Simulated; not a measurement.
Reactions of F₂H₂Sn (`[F][SnH2][F]`).

Gas-phase electronic energies from the program, PBE0-D4/def2-TZVP geometries. CCSD(T)/CBS is the MP2 limit (def2-TZVPP, def2-QZVPP) plus CCSD(T) − MP2 in def2-TZVPP, frozen cores. This one scheme is used for every species, atoms too. DFT in def2-TZVPP. B3LYP here is the variant with VWN-RPA as its local correlation; programs differ in this. Open shells (•) are unrestricted, without spin–orbit coupling. Spin–orbit coupling would lower the free atoms: a little for F. def2 core potentials past Kr. For As, Sn outer-core shells are correlated without core-valence functions, so the limit isn't a true one: a few kJ/mol of doubt a bond, and 10 to 20 or more in all where bonds break to atoms. Scalar relativity is left out up to krypton. One conformer a species, not always the lowest.

| reaction | CCSD(T)/CBS(def2) (kJ/mol) |
| --- | --- |
| `[F][SnH2][F]` + NH₃ → `[NH2][SnH2][F]` + H–F | 49 |
| `[F][SnH2][F]` + `C#C` → `C#[C][SnH2][F]` + H–F | 39 |
| `[F][SnH2][F]` + `C[SiH3]` → `C[SiH2][SnH2][F]` + H–F | ? |
| `[F][SnH2][F]` + CH₃OH → `C[O][SnH2][F]` + H–F | 29 |
| `[F][SnH2][F]` + `[AsH3]` → `[F][SnH2][AsH2]` + H–F | ? |
| `[F][SnH2][F]` + `S[SiH](Cl)Cl` → `[F][SnH2][SH]` + `F[SiH](Cl)Cl` | -91 |
| `[F][SnH2][F]` → `[F][Sn][F]` + H₂ | -40 |
| `[F][SnH2][F]` + H₂ → `[F][SnH3]` + H–F | 42 |
| `[F][SnH2][F]` → F• + `[F][SnH2]`• | 517 |
| `[F][SnH2][F]` → H• + `[F][SnH][F]`• | ? |

Q: Fill in the missing values. (Estimate.)

A: the program gave: `[F][SnH2][F]` + `C[SiH3]` → `C[SiH2][SnH2][F]` + H–F: +28.2 kJ/mol; `[F][SnH2][F]` + `[AsH3]` → `[F][SnH2][AsH2]` + H–F: -3.9 kJ/mol; `[F][SnH2][F]` → H• + `[F][SnH][F]`•: +333.3 kJ/mol.

Largest T1 diagnostic: 0.018, for `[F][SnH][F]`•.

Wall times of runs on species here (2 to 11 atoms): PBE0-D4/def2-TZVPP single point (20 runs), 0.05 to 6 s each; MP2/def2-QZVPP single point (9 runs), 3.6 to 31 s each; PBE0-D4/def2-TZVP relaxation (20 runs), 0.15 s to 1.7 min each; PBE0-D4/def2-TZVP vibrational analysis (18 runs), 0.15 s to 3.2 min each. They ran on 2 to 4 threads of various AMD EPYC, Arm Neoverse and Intel Xeon processors (where recorded). Some hosts were shared, and the program was a development build.
